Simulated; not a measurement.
Here is a job for the program.
Input:
```yaml
crystal:
  periodic: [false, false, false]
  atoms:
    - {symbol: S, position_ang: [-0.00000000, -0.00000000, -0.07863597]}
    - {symbol: H, position_ang: [0.00000000, 0.00000000, 1.25817552]}
basis:
  gaussian:
    orbitals: def2-SVP
total_charge: -1
magnetization: {spin_polarized: false}
correlation: {method: mp2}
```

**Question.** Estimate the total energy that MP2/def2-SVP returns for this input.

**Answer.** -398.1004 Eh

**Question.** Give the MP2 correlation energy at the level MP2/def2-SVP.

**Answer.** -0.1318 Eh

**Question.** What is the computed number of basis functions (MP2/def2-SVP)?

**Answer.** 23

SH⁻ is a bound anion, but def2-SVP is a small split-valence basis and also lacks diffuse functions, so these energies are far from the basis-set limit. The five core orbitals of sulfur are not correlated.
